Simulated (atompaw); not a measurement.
**Pseudopotential generation for manganese (Mn): PAW (atompaw), PBE, non-relativistic.**

```
Element                 : Mn (Z = 25)
Generator               : atompaw 4.2.0.5
Type                    : PAW
Functional              : PBE
Relativity              : non-relativistic
Frozen core             : [Ar]
Valence charge          : 7
Reference configuration : 3d5 4s1.5 4p0 (charge +0.5)
Partial waves           : 4s (bound): rc 3.00 bohr; 4s channel at 0.15 Ry: rc 2.45 bohr; 4p (bound, empty): rc 3.00 bohr; 4p channel at 3.1 Ry: rc 3.00 bohr; 3d (bound): rc 1.90 bohr; 3d channel at -0.35 Ry: rc 1.90 bohr
Local potential         : bessel scheme, radius 2.20 bohr
Core correction         : smooth core density matched at 2.60 bohr
Augmentation charge     : sinc compensation charge, radius 2.60 bohr; PAW radius 3.00 bohr; waves and projectors: custom polynom vanderbiltortho
```

Problem. Estimate the cutoffs (Ry, on a coarse ladder) from which the occupation-weighted sum of valence levels, in a spherical-Bessel basis at the reference potential, stays within 10 and 1 mRy of its value at 400 Ry.

Solution. 30 Ry and 50 Ry.

Problem. What does a ghost test show?

Solution. No extra level below or beside the all-electron valence levels (s, p, d, f tested).

Problem. Is the overlap operator S = 1 + Σ q|β⟩⟨β| positive definite (Bessel basis up to 400 Ry)?

Solution. Yes: its lowest eigenvalue is 0.38 (s channel).

Problem. Which valence shell sets the plane-wave cutoff?

Solution. 3d: its level needs 40 Ry to come within 1 mRy, against 6 Ry for 4s.

Time and hardware: the atompaw run behind this took 1.9 s (wall time) on one thread (processor not recorded).
